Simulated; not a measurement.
The numbers below are computed, except where a source is named.
Pa37+, 54 electrons, occupied as [Kr] 4d10 4f8. Code: a radial shooting solver on a logarithmic mesh with Libxc functionals. Model: scalar-relativistic Kohn-Sham, PBEsol, spin-polarised, spherical densities, finite nucleus; open shells are filled with parallel spins first (spin-orbit coupling, left out, can overturn this in heavy ions); Fermi nuclear charge, rms radius 5.6995 fm.

Radial electron density D(r) = 4 pi r^2 rho(r):

```
   r/bohr * D(r) (the largest magnitude, 174, reaches the edge; | marks zero)
0.0006267 |  *
0.0008095 |    *
 0.001046 |      *
 0.001351 |         *
 0.001745 |            *
 0.002254 |                 *
 0.002911 |                      *
 0.003761 |                            *
 0.004897 |                                  *
 0.006326 |                                      *
 0.008171 |                                        *
  0.01056 |                                        *
  0.01363 |                                     *
  0.01761 |                                   *
  0.02275 |                                      *
  0.02939 |                                              *
  0.03796 |                                                      *
  0.04904 |                                                      *
  0.06335 |                                               *
  0.08183 |                                            *
   0.1057 |                                                  *
   0.1365 |                                                  *
   0.1764 |                                   *
   0.2278 |                            *
   0.2967 |                                *
   0.3832 |                        *
    0.495 |        *
   0.6395 | *
    0.826 *
    1.067 *
```

D(r) has 4 maxima, at r = 0.00878, 0.0431, 0.119, 0.297 bohr, and minima at 0.0176, 0.0768, 0.221 bohr, inside which lie 1.84, 10.94, 30.17 electrons.

Cost: the run behind this took 0.2 s on one thread (processor not recorded).
